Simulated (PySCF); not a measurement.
Computed properties of Mg(OH)(NMe2) (C₂H₇MgNO), SMILES C[N](C)[Mg][OH]

Mg(OH)(NMe2) (C2H7MgNO), SMILES [OH][Mg][N](C)C. Geometry optimised at PBE0-D3(BJ)/def2-SVP. The structure was generated by enumeration; whether it is a known compound was not checked. One conformer was computed; it need not be the lowest. All values are computed for the isolated molecule unless a solvent is named; none is compared with measurement here.

**Structure.** The optimised structure has C2v symmetry. All 30 harmonic modes at PBE0-D3(BJ)/def2-SVP (PySCF) are real, so it is a minimum. With heavy atoms numbered as in [Mg:1]([OH:2])[N:4]([CH3:5])[CH3:6], the shortest bond between them is N4–C5 at 1.437 Å and the longest Mg1–N4 at 1.903 Å.

**Vibrations.** The strongest infrared lines (harmonic, unscaled, degenerate partners summed) lie at 2942 cm⁻¹ (174 km/mol, H 97 %), 68 cm⁻¹ (147 km/mol, H 61 %, O 26 %, Mg 11 %), 2974 cm⁻¹ (142 km/mol, H 91 %, C 9 %). The softest mode is at 68 cm⁻¹ and the zero-point energy is 58.4 kcal/mol.

**Electronic structure.** HF/def2-TZVP (PySCF) places the frontier levels at -8.47 and 1.24 eV, a gap of 9.71 eV, and gives a dipole moment of 0.64 D and a mean polarisability of 51.1 bohr³. PBE/def2-TZVP (PySCF) at the same geometry gives -4.20 and -1.70 eV, so its gap is 7.21 eV narrower. An orbital gap is neither the optical nor the fundamental gap.

**Excitations.** TDA-M06-2X/def2-SVPD (PySCF) has S1 at 3.48 eV (356 nm, f = 0.019, weak); the most intense of the 10 singlets computed lies at 6.06 eV (f = 0.07). T1 (TDA) is at 3.32 eV, 0.16 eV under S1. TDA-PBE/def2-SVPD (PySCF) puts S1 at 2.61 eV. So no vertical singlet excitation falls in the visible range (under 3.1 eV) with TDA-M06-2X, while S1 does with TDA-PBE.

**NMR.** GIAO shifts at B3LYP/pcSseg-1 (PySCF) (non-relativistic, atoms alike by connectivity averaged): ¹³C at 50.4 ppm against TMS; ¹H from -0.2 to 2.9 ppm against TMS.
